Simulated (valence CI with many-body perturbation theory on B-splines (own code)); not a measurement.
The numbers below are computed, except where a source is named.
## Hs103+: input, log and results

Method: valence CI with perturbative core correlation (CI+MBPT): three valence electrons over a frozen Dirac-Fock core [He], a basis of 6 s, 6 p, 5 d, 3 f, 1 g functions for each j, with the one-electron correlation potential Σ1 (screened to all orders), the two-electron term Σ2, the three-electron term Σ3, Breit, model QED; selected single and double excitations, second order for the rest, scaled by the run's own slope (own B-spline code, finite nucleus).

Command, and the settings that its task file holds:

```sh
python run_cv.py task.json out
```

```
atom Hs  Z=108  mass_number=269  rms_radius_fm=5.9666
core [He]
valence 2s2 2p1
avg = 1
basis = S
breit = 1
cap = 10000
capref = 1200
cscale = 1
de = 0.0
dress = 0
eps = 2e-08
extrap = 1
h = 0.27
hh = 1
l2 = 3
lcore = 6
maxit = 60
n2 = 5
natural = 1
nlev = 21
nno = [3, 3, 3, 2, 1]
nroot = 26
nsp = [3, 3, 2, 1, 0]
pt2 = 1
qed = 1
rpa = 1
s1 = 0.8
s2 = 1
s3 = 1
screen = 1
tol = 2e-05
whole = 1
```

It took 5.5 s on 1 thread of Intel(R) Xeon(R) Platinum 8488C (Sapphire Rapids), on a shared host.

Log. The first blocks belong to the next ion, which gives the ionisation energy. Fields: 2J, parity (1 odd), roots, reference size, generating configurations, candidates as configurations/state functions, variational space P, stored matrix elements, Davidson steps; e2 is the range of second-order energies in hartree. The first line gives the box (bohr), its intervals, the orbitals and the steps of their self-consistent field. Window is the range of levels sought, series limit the energy at which the first omitted orbital would enter, core excitation an estimate of the first excitation out of the core, left out the lowest levels not solved, and shifts from estimates the range by which levels moved from their first estimate, all in cm⁻¹.

```
rmax 0.6 intervals 50 orbitals 36 references ['2s2 2p', '2s 2p2', '2p3'] scf 2 t 0.3
2J=0 par=0 roots 2 ref 15 generators 2 cand 92/92 P 107/107 nnz 0 it 0
   second order: generators 3 cand 0/0 e2 -0.00000 -0.00000
2J=0 par=1 roots 2 ref 11 generators 2 cand 73/73 P 84/84 nnz 0 it 0
   second order: generators 3 cand 0/0 e2 -0.00000 -0.00000
2J=2 par=1 roots 2 ref 28 generators 2 cand 188/188 P 215/215 nnz 0 it 0
2J=2 par=1 roots 2 ref 28 generators 2 cand 1/1 P 216/216 nnz 0 it 0
   second order: generators 2 cand 0/0 e2 -0.00000 -0.00000
reference levels 291, estimated 132, window 229312836 1/cm; series limit 333595434, core excitation 1141908044
2J=1 par=1 roots 7 ref 32 generators 6 cand 90/118 P 1663/2442 nnz 0 it 4
2J=1 par=1 roots 7 ref 32 generators 6 cand 69/83 P 1680/2471 nnz 0 it 4
   second order: generators 10 cand 72/80 e2 -0.00000 -0.00000
2J=1 par=0 roots 8 ref 34 generators 7 cand 113/138 P 1574/2323 nnz 0 it 4
2J=1 par=0 roots 8 ref 34 generators 7 cand 89/103 P 1594/2355 nnz 0 it 4
   second order: generators 10 cand 69/71 e2 -0.00000 -0.00000
2J=3 par=1 roots 6 ref 47 generators 7 cand 432/794 P 1497/2959 nnz 1.2e+06 it 4
2J=3 par=1 roots 6 ref 47 generators 8 cand 409/869 P 1519/3003 nnz 1.2e+06 it 3
   second order: generators 11 cand 506/1093 e2 -0.00000 -0.00000
2J=3 par=0 roots 5 ref 45 generators 6 cand 545/1057 P 1455/2916 nnz 1.2e+06 it 4
2J=3 par=0 roots 5 ref 45 generators 6 cand 359/683 P 1480/2961 nnz 1.2e+06 it 3
   second order: generators 8 cand 334/638 e2 -0.00000 -0.00000
2J=5 par=0 roots 3 ref 39 generators 4 cand 576/1429 P 1393/3032 nnz 1.3e+06 it 4
2J=5 par=0 roots 3 ref 39 generators 4 cand 377/936 P 1417/3090 nnz 1.3e+06 it 3
   second order: generators 6 cand 353/878 e2 -0.00000 -0.00000
2J=5 par=1 roots 2 ref 36 generators 2 cand 380/831 P 1353/2975 nnz 1.3e+06 it 4
2J=5 par=1 roots 2 ref 36 generators 3 cand 354/874 P 1377/3038 nnz 1.3e+06 it 3
   second order: generators 4 cand 330/811 e2 -0.00000 -0.00000
left out: unestimated 333108454, estimated 250685163, shifts from estimates -0 to 4
operators 0.1
```

The Davidson iterations converged.

The last digits are not significant, and no measured levels were compared; by estimate large intervals hold to a few tenths of a per cent, small ones and those within an open d or f shell to about a per cent.

- Valence energy: -5394.913 hartree
- Ionisation energy: 48095 eV (NIST: 48100 ± 500 eV (theoretical))
- Reference configurations for the orbitals: 2s2 2p, 2s 2p2, 2p3
- Radial orbitals: 36
- Box radius: 0.5612 bohr
- Largest variational space: 3090
- Lowest levels: (2s^2 2p1/2) J=1/2 0.00, (2s 2p1/2^2) J=1/2 4152.3, (2s^2 2p3/2) J=3/2 75365, (2s 2p1/2 2p3/2) J=3/2 [a] 78135, (2s 2p1/2 2p3/2) J=5/2 78437, (2s 2p1/2 2p3/2) J=3/2 [b] 79582, (2s 2p1/2 2p3/2) J=1/2 79624, (2p1/2^2 2p3/2) J=3/2 83762, (2s 2p3/2^2) J=5/2 153730, (2s 2p3/2^2) J=1/2 155300, (2s 2p3/2^2) J=3/2 155310, (2p1/2 2p3/2^2) J=3/2 158350, (2p1/2 2p3/2^2) J=5/2 158450, (2p1/2 2p3/2^2) J=1/2 159350 × 10³ cm⁻¹

Levels are named by their leading jj configuration (3d3/2^4 stands for four electrons in 3d with j = 3/2), which in mixed levels can hold well under half, so a name can repeat and another be missing. Letters in brackets count levels of one name in rising energy.
